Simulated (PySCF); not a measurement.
**Telling isomers of C4F6 apart by NMR**

- J couplings at B3LYP/pcJ-1
- PBE0-D3(BJ)/def2-SVP structure
- shielding tensors at PBE0/pcSseg-1 (GIAO)
- code: PySCF
- no relativistic terms, a single conformation, equivalent nuclei averaged, isolated molecule

δ = σ(ref) − σ, references computed at the same level: TMS for 1H (σref 31.27), 13C (σref 184.41). Multiplet labels drop J under 1 Hz and among equivalent protons, and merge close values. Unscaled 3J(H,H) run several per cent high. One-bond C–F couplings are unscaled and too large by tens of Hz. Shifts are as computed. Against solution values, carbons near 30 ppm lie about +2 ppm off and those near 130 ppm about +5 ppm. Of 1211 compounds with measured shifts, 218 miss one by over three times the rms of a fit or turn the order of signals round; such compounds aren't used in these exercises.

(1) Tabulate the signals of `FC(F)(F)C#CC(F)(F)F`, `FC(F)=C(F)C(F)=C(F)F` and their relative energies.

(2) What is the quickest way to tell FC(F)(F)C#CC(F)(F)F from FC(F)=C(F)C(F)=C(F)F?

## Answers

(1) 
| SMILES | carbon types | δC | δH | E rel. (kcal/mol) |
| --- | --- | --- | --- | --- |
| FC(F)(F)C#CC(F)(F)F | 4×C | 118.7, 78.1 | – | 0.0 |
| FC(F)=C(F)C(F)=C(F)F | 4×C | 160.7, 126.6 | – | 18.5 |

Energies are electronic energies at PBE0/pcSseg-1 on these geometries, without zero-point or thermal terms, each for the one conformer computed, which needn't be the lowest.

(2) Both give the same number of carbon signals, with the same numbers of each carbon type, so the positions decide. The first has an alkyne carbon (C) at 78.1 ppm, the second a fully substituted alkene carbon (C) at 160.7 ppm. Their most deshielded carbons lie at 118.7 and 160.7 ppm.

Wall time of the runs with 10 atoms in the input: PBE0/pcSseg-1 NMR shielding (2 runs), 17 to 20 s each; B3LYP/pcJ-1 indirect spin-spin coupling (2 runs), 70 to 76 s each. They ran on one thread (processor not recorded). Each time covers all that its run computed.
